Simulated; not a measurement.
```yaml
crystal:
  periodic: [false, false, false]
  atoms:
    - {symbol: Cu, position_ang: [1.248230, 0.490744, 0.929119]}
    - {symbol: Cu, position_ang: [-1.197255, 1.070209, 0.626768]}
    - {symbol: Cu, position_ang: [0.415572, 0.872193, -1.405631]}
    - {symbol: Cu, position_ang: [-0.432714, -1.328990, -0.173105]}
    - {symbol: Br, position_ang: [0.532737, 2.669445, 0.183873]}
    - {symbol: Br, position_ang: [0.375805, -1.186625, -2.425989]}
    - {symbol: Br, position_ang: [1.500342, -1.762771, 1.249807]}
    - {symbol: Br, position_ang: [-2.442717, -0.824214, 1.015157]}
basis:
  gaussian: {orbitals: def2-TZVP, initial_orbitals: start.molden}
total_charge: 1
magnetization: {spin_polarized: true, initial_magnetization: 1}
hamiltonian: {xc: pbe0, dispersion: d4}
scf: {omitted_lower_state_checks: [starts]}
output: {forces: true, orbitals: {seedname: orbitals}}
```

The file start.molden holds the orbitals of an earlier run on this structure, at another level or in another basis.

```sh
$ dft run in.yaml --threads 4 --pin off --events-out ev --progress --plain --max-ram 6963MiB
```

(1) Does this run fit into the memory that it is given?

## Answers

(1) No. It has 372 basis functions, and the program plans for 9 GiB where 7 GiB are given.

The PBE0-D4/def2-TZVP single point behind this (8 atoms in its input) lasted 6.5 s of wall time on 4 threads of Arm Neoverse V1. The host was shared with other jobs. The program was a development build.
